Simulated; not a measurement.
Reaction (hydrogenolysis of the Al–Si bond): `[CH3][AlH][SiH2][SnH3]` + H₂ → `[CH3][AlH2]` + `[SiH3][SnH3]`

Computed with an electronic-structure code on PBE0-D4/def2-TZVP structures; ΔE is electronic, products minus reactants. CBS: MP2 limit from def2 TZ/QZ plus the TZ coupled-cluster correction, frozen cores. This one scheme is used for every species. DFT in def2-TZVPP. B3LYP here is the variant with VWN-RPA as its local correlation; programs differ in this. Elements past krypton have def2 core potentials. For Sn outer-core shells are correlated without core-valence functions, which leaves a few kJ/mol of doubt a bond. One conformer a species, not always the lowest.

(1) Is it downhill or uphill in electronic energy at CCSD(T)/CBS, and by how much? (Estimate.)

(2) What do these levels give: PBE0-D4, ωB97X-V, PBE, PBE0, B3LYP, HF/def2-TZVPP, SCS-MP2/def2-TZVPP, CCSD/def2-TZVPP, CCSD(T)/def2-TZVPP, MP2/def2-QZVPP, HF/CBS(def2), CCSD/CBS(def2)? (Best estimate.)

Largest T1 diagnostic among the species: 0.013.

Results:

(1) The calculation gave: Nearly level: ΔE = -0.2 kJ/mol.

(2) The calculation gave: PBE0-D4 5.6, ωB97X-V -7.6, PBE 5.8, PBE0 0.2, B3LYP -14.2, HF/def2-TZVPP -35.3, SCS-MP2/def2-TZVPP -10.4, CCSD/def2-TZVPP -9.1, CCSD(T)/def2-TZVPP -3.0, MP2/def2-QZVPP -1.1, HF/CBS(def2) -36.2, CCSD/CBS(def2) -6.2 kJ/mol.

The D4 term adds +9.1 kJ/mol with B3LYP and +5.4 kJ/mol with PBE0; it sums over pairs of atoms, weighted by their polarisabilities, and B3LYP, whose exchange is more repulsive, gets the larger term. In def2-TZVPP, CCSD(T) changes the Hartree–Fock value by +32.2 kJ/mol (the triples alone add +6.1 kJ/mol) and MP2 changes it by +32.8 kJ/mol.

Wall times of runs on species here (2 to 13 atoms): PBE0-D4/def2-TZVPP single point (4 runs), 0.05 to 4 s each on 2 to 4 threads; PBE0-D4/def2-TZVP relaxation (4 runs), 0.15 to 23 s each on 2 to 4 threads; PBE0-D4/def2-TZVP vibrational analysis (3 runs), 0.15 s to 2.1 min each on 2 threads; CCSD(T)/def2-QZVPP single point (2 runs), 0.15 s to 6.2 min each on 2 threads. The processor was Arm Neoverse V2 (where recorded). Some hosts were shared with other jobs. The program was a development build.
